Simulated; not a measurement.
Geometry (Å), basis def2-TZVPD:
```xyz
17

C     -2.87400    -0.43699    -0.39995
C     -1.43999    -0.72562    -0.82934
C     -0.41921     0.01340     0.03742
C      1.00759    -0.28600    -0.40498
C      2.09509     0.33466     0.31154
O      1.86982     1.11150     1.28703
H     -3.04735    -0.74673     0.63238
H     -3.58119    -0.97379    -1.03123
H     -3.10225     0.62789    -0.47499
H     -1.24668    -1.80150    -0.77629
H     -1.30120    -0.43671    -1.87574
H     -0.54083    -0.27393     1.08473
H     -0.59533     1.09066    -0.01456
H      1.24591    -1.36698    -0.39950
H      1.19292    -0.04026    -1.46828
H      3.13314     0.14769     0.02799
H      2.66740     1.48505     1.71119
```

Output of a run of the program:

```
Functional definition: CAM-B3LYP
integrals: 0.38 GiB planned
1615 factors; their error is unknown
integrals: 0.42 GiB planned
783 factors; integrals over basis functions are off by at most 9.3e-6 eV
0.47 GiB of the device are held for the grids
2.17 GiB of device memory are held for the factors and their scratch space
mean field: 2.44 GiB planned
mean field evaluation 1: about -7387.2647 eV, gradient 8.6e1 eV
mean field evaluation 2: about -7386.2400 eV, gradient 9.0e1 eV
mean field evaluation 4: about -7402.7587 eV, gradient 5.2e0 eV
mean field evaluation 8: about -7402.8111 eV, gradient 3.5e-2 eV
mean field evaluation 16: about -7402.7595 eV, gradient 2.6e-4 eV
mean field -7402.75948435 eV, -272.0463932792 hartree, gradient 1.7e-5 eV, S^2 0.000000; 0 other end points of the search recorded, 0 dependent functions left out
the calculation of the forces begins
reference -7402.75964475 eV, -272.0463991738 hartree; 24, 24 occupied and 300, 300 virtual orbitals, 1615 factors
Total energy: -7402.75964475 eV, -272.0463991738 hartree
Atom 0 at    -2.873998    -0.436993    -0.399954 Å, force     0.099121    -0.014796    -0.023282 eV/Å
Atom 1 at    -1.439988    -0.725623    -0.829341 Å, force    -0.000431     0.064257     0.079785 eV/Å
Atom 2 at    -0.419214     0.013398     0.037417 Å, force     0.035943    -0.044374    -0.056865 eV/Å
Atom 3 at     1.007589    -0.286004    -0.404984 Å, force    -0.020461    -0.021375    -0.025519 eV/Å
Atom 4 at     2.095094     0.334659     0.311543 Å, force    -0.169089     0.174436     0.224917 eV/Å
Atom 5 at     1.869821     1.111499     1.287028 Å, force     0.119821    -0.220095    -0.279152 eV/Å
Atom 6 at    -3.047348    -0.746730     0.632380 Å, force     0.004084     0.008055    -0.031456 eV/Å
Atom 7 at    -3.581192    -0.973788    -1.031229 Å, force     0.019070     0.015659     0.018493 eV/Å
Atom 8 at    -3.102254     0.627886    -0.474993 Å, force     0.005692    -0.032213     0.000983 eV/Å
Atom 9 at    -1.246683    -1.801497    -0.776289 Å, force    -0.011687     0.032468    -0.000098 eV/Å
Atom 10 at    -1.301196    -0.436714    -1.875741 Å, force    -0.010089    -0.007535     0.032128 eV/Å
Atom 11 at    -0.540829    -0.273930     1.084733 Å, force    -0.004164     0.002515    -0.025384 eV/Å
Atom 12 at    -0.595335     1.090663    -0.014565 Å, force    -0.003044    -0.025512    -0.002805 eV/Å
Atom 13 at     1.245914    -1.366982    -0.399498 Å, force    -0.007554     0.059461     0.021926 eV/Å
Atom 14 at     1.192921    -0.040265    -1.468284 Å, force    -0.005516     0.008449     0.063020 eV/Å
Atom 15 at     3.133143     0.147694     0.027989 Å, force    -0.010578     0.008305     0.010834 eV/Å
Atom 16 at     2.667403     1.485053     1.711186 Å, force    -0.041119    -0.007704    -0.007524 eV/Å
Dipole moment:     1.756131     0.306820     0.293792 e Å
```

Q: Write an input that produces this run.

A: This is not unique; one that fits is 
Input:
```yaml
crystal:
  periodic: [false, false, false]
  atoms:
    - {symbol: C, position_ang: [-2.87399848, -0.43699330, -0.39995362]}
    - {symbol: C, position_ang: [-1.43998840, -0.72562350, -0.82934071]}
    - {symbol: C, position_ang: [-0.41921429, 0.01339793, 0.03741689]}
    - {symbol: C, position_ang: [1.00758881, -0.28600400, -0.40498415]}
    - {symbol: C, position_ang: [2.09509353, 0.33465907, 0.31154293]}
    - {symbol: O, position_ang: [1.86982116, 1.11149911, 1.28702783]}
    - {symbol: H, position_ang: [-3.04734821, -0.74673050, 0.63238022]}
    - {symbol: H, position_ang: [-3.58119250, -0.97378806, -1.03122909]}
    - {symbol: H, position_ang: [-3.10225438, 0.62788637, -0.47499342]}
    - {symbol: H, position_ang: [-1.24668301, -1.80149691, -0.77628880]}
    - {symbol: H, position_ang: [-1.30119641, -0.43671356, -1.87574069]}
    - {symbol: H, position_ang: [-0.54082890, -0.27393006, 1.08473346]}
    - {symbol: H, position_ang: [-0.59533467, 1.09066253, -0.01456475]}
    - {symbol: H, position_ang: [1.24591420, -1.36698198, -0.39949776]}
    - {symbol: H, position_ang: [1.19292128, -0.04026483, -1.46828402]}
    - {symbol: H, position_ang: [3.13314299, 0.14769400, 0.02798853]}
    - {symbol: H, position_ang: [2.66740341, 1.48505291, 1.71118562]}
basis:
  gaussian:
    orbitals: def2-TZVPD
hamiltonian:
  xc: {name: CAM-B3LYP}
total_charge: 1
output: {forces: true}
```
